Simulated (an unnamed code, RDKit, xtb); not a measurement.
System: 4-bromopyridine, C5H4BrN, charge 0, multiplicity 1. SMILES: c1cnccc1Br

Atoms: Br1, C2, C3, C4, N5, C6, C7, H8, H9, H10, H11. Bonds: Br1-C2, C2-C3, C2-C7, C3-C4, C3-H8, C4-N5, C4-H9, N5-C6, C6-C7, C6-H10, C7-H11.

Optimised bond lengths (Å) and angles (degrees) at several levels: UFF with RDKit; GFN1-xTB with xtb; B3LYP-D3(BJ)/def2-TZVP with the unnamed code.

```json
[
 {"coordinate": "Br1-C2", "UFF": "1.910", "GFN1-xTB": "1.906", "B3LYP-D3(BJ)/def2-TZVP": "1.903"},
 {"coordinate": "C2-C3", "UFF": "1.398", "GFN1-xTB": "1.385", "B3LYP-D3(BJ)/def2-TZVP": "1.386"},
 {"coordinate": "C3-C4", "UFF": "1.397", "GFN1-xTB": "1.387", "B3LYP-D3(BJ)/def2-TZVP": "1.391"},
 {"coordinate": "C3-H8", "UFF": "1.082", "GFN1-xTB": "1.082", "B3LYP-D3(BJ)/def2-TZVP": "1.080"},
 {"coordinate": "C4-N5", "UFF": "1.360", "GFN1-xTB": "1.328", "B3LYP-D3(BJ)/def2-TZVP": "1.332"},
 {"coordinate": "C4-H9", "UFF": "1.082", "GFN1-xTB": "1.086", "B3LYP-D3(BJ)/def2-TZVP": "1.085"},
 {"coordinate": "N5-C6", "UFF": "1.360", "GFN1-xTB": "1.328", "B3LYP-D3(BJ)/def2-TZVP": "1.332"},
 {"coordinate": "Br1-C2-C3", "UFF": "120.1", "GFN1-xTB": "120.5", "B3LYP-D3(BJ)/def2-TZVP": "120.1"},
 {"coordinate": "C3-C2-C7", "UFF": "119.7", "GFN1-xTB": "118.9", "B3LYP-D3(BJ)/def2-TZVP": "119.8"},
 {"coordinate": "C2-C3-C4", "UFF": "119.3", "GFN1-xTB": "118.3", "B3LYP-D3(BJ)/def2-TZVP": "117.5"},
 {"coordinate": "C2-C3-H8", "UFF": "120.6", "GFN1-xTB": "121.0", "B3LYP-D3(BJ)/def2-TZVP": "121.5"},
 {"coordinate": "C4-C3-H8", "UFF": "120.2", "GFN1-xTB": "120.7", "B3LYP-D3(BJ)/def2-TZVP": "121.0"}
]
```
